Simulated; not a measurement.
U V, configuration [Rn] 5f2.

Calculated with a radial shooting solver on a logarithmic mesh with Libxc functionals: scalar-relativistic Kohn-Sham, TASK exchange with Perdew-Wang LDA correlation, spin-polarised, spherical densities, finite nucleus; open shells are filled with parallel spins first (spin-orbit coupling, left out, can overturn this in heavy ions); meta-GGA in the generalised Kohn-Sham scheme; Fermi nuclear charge, rms radius 5.8571 fm.

Energy parts (hartree):
part                       energy
total                 -27959.9340
kinetic                32837.1939
electron-nucleus      -70615.1025
Hartree                10285.2749
exchange-correlation    -467.3004

Orbitals (lengths in bohr, moments of r in powers of bohr; r(max) is where P^2 peaks; r(90%) holds 90 % of the orbital's charge):
1s down: occ. 1; eigenvalue (hartree) -4266.693; <1/r> 122.5; r(90%) 0.0253; <r^4> 1.965e-07; r(max) 0.008131
1s up: occ. 1; eigenvalue (hartree) -4266.693; <1/r> 122.5; r(90%) 0.0253; <r^4> 1.965e-07; r(max) 0.008131
2s down: occ. 1; eigenvalue (hartree) -800.6740; <1/r> 28.90; r(90%) 0.0896; <r^4> 0.00002692; r(max) 0.04833
2s up: occ. 1; eigenvalue (hartree) -800.6739; <1/r> 28.90; r(90%) 0.0896; <r^4> 0.00002692; r(max) 0.04833
2p down: occ. 3; eigenvalue (hartree) -665.9270; <1/r> 24.15; r(90%) 0.0874; <r^4> 0.00002448; r(max) 0.04127
2p up: occ. 3; eigenvalue (hartree) -665.9269; <1/r> 24.15; r(90%) 0.0874; <r^4> 0.00002448; r(max) 0.04127
3s up: occ. 1; eigenvalue (hartree) -203.8919; <1/r> 10.66; r(90%) 0.217; <r^4> 0.0009502; r(max) 0.1368
3s down: occ. 1; eigenvalue (hartree) -203.8812; <1/r> 10.66; r(90%) 0.217; <r^4> 0.0009502; r(max) 0.1368
3p up: occ. 3; eigenvalue (hartree) -166.3761; <1/r> 9.322; r(90%) 0.228; <r^4> 0.001133; r(max) 0.1395
3p down: occ. 3; eigenvalue (hartree) -166.3648; <1/r> 9.322; r(90%) 0.228; <r^4> 0.001133; r(max) 0.1395
3d up: occ. 5; eigenvalue (hartree) -133.6051; <1/r> 8.643; r(90%) 0.214; <r^4> 0.0008755; r(max) 0.1140
3d down: occ. 5; eigenvalue (hartree) -133.5963; <1/r> 8.643; r(90%) 0.214; <r^4> 0.0008754; r(max) 0.1140
4s up: occ. 1; eigenvalue (hartree) -53.37337; <1/r> 4.653; r(90%) 0.459; <r^4> 0.01925; r(max) 0.3047
4s down: occ. 1; eigenvalue (hartree) -53.36684; <1/r> 4.652; r(90%) 0.459; <r^4> 0.01926; r(max) 0.3047
4p up: occ. 3; eigenvalue (hartree) -41.06099; <1/r> 4.096; r(90%) 0.498; <r^4> 0.02671; r(max) 0.3255
4p down: occ. 3; eigenvalue (hartree) -41.05578; <1/r> 4.096; r(90%) 0.498; <r^4> 0.02672; r(max) 0.3255
4d up: occ. 5; eigenvalue (hartree) -28.58165; <1/r> 3.699; r(90%) 0.530; <r^4> 0.03363; r(max) 0.3285
4d down: occ. 5; eigenvalue (hartree) -28.57571; <1/r> 3.699; r(90%) 0.530; <r^4> 0.03362; r(max) 0.3286
4f up: occ. 7; eigenvalue (hartree) -15.33213; <1/r> 3.353; r(90%) 0.550; <r^4> 0.03893; r(max) 0.2856
4f down: occ. 7; eigenvalue (hartree) -15.32143; <1/r> 3.353; r(90%) 0.550; <r^4> 0.03885; r(max) 0.2857
5s up: occ. 1; eigenvalue (hartree) -13.10279; <1/r> 2.094; r(90%) 0.945; <r^4> 0.3526; r(max) 0.6345
5s down: occ. 1; eigenvalue (hartree) -13.07102; <1/r> 2.098; r(90%) 0.944; <r^4> 0.3507; r(max) 0.6340
5p up: occ. 3; eigenvalue (hartree) -9.26822; <1/r> 1.809; r(90%) 1.07; <r^4> 0.5805; r(max) 0.7044
5p down: occ. 3; eigenvalue (hartree) -9.22218; <1/r> 1.813; r(90%) 1.07; <r^4> 0.5765; r(max) 0.7035
5d up: occ. 5; eigenvalue (hartree) -5.18011; <1/r> 1.503; r(90%) 1.29; <r^4> 1.189; r(max) 0.7958
5d down: occ. 5; eigenvalue (hartree) -5.11623; <1/r> 1.508; r(90%) 1.28; <r^4> 1.182; r(max) 0.7939
6s up: occ. 1; eigenvalue (hartree) -3.21968; <1/r> 0.9155; r(90%) 2.05; <r^4> 7.724; r(max) 1.344
6s down: occ. 1; eigenvalue (hartree) -3.14967; <1/r> 0.9106; r(90%) 2.06; <r^4> 7.938; r(max) 1.347
6p up: occ. 3; eigenvalue (hartree) -2.20839; <1/r> 0.7598; r(90%) 2.42; <r^4> 15.07; r(max) 1.577
6p down: occ. 3; eigenvalue (hartree) -2.15153; <1/r> 0.7513; r(90%) 2.45; <r^4> 15.75; r(max) 1.584
5f up: occ. 2; eigenvalue (hartree) -1.45954; <1/r> 1.003; r(90%) 2.03; <r^4> 7.288; r(max) 1.032

The highest occupied level is 5f up at -39.716 eV. Spin moment in Bohr magnetons: 2. For comparison, the ionisation energy in NIST's Atomic Spectra Database is 46 eV (theoretical). In exact Kohn-Sham theory the highest level is minus the ionisation energy, but local and semilocal functionals leave it too shallow, through self-interaction and a potential that decays too fast; potentials with the right tail come closer. Summed over all electrons, <r^2> = 47.16 bohr^2, which gives a Langevin (diamagnetic) susceptibility term of -37.4 x 10^-6 cm^3/mol.

Empty levels of this run are not shown, since the potential may be unsettled where no density lies.

The calculation behind this took 0.57 s of wall time on one thread (processor not recorded).
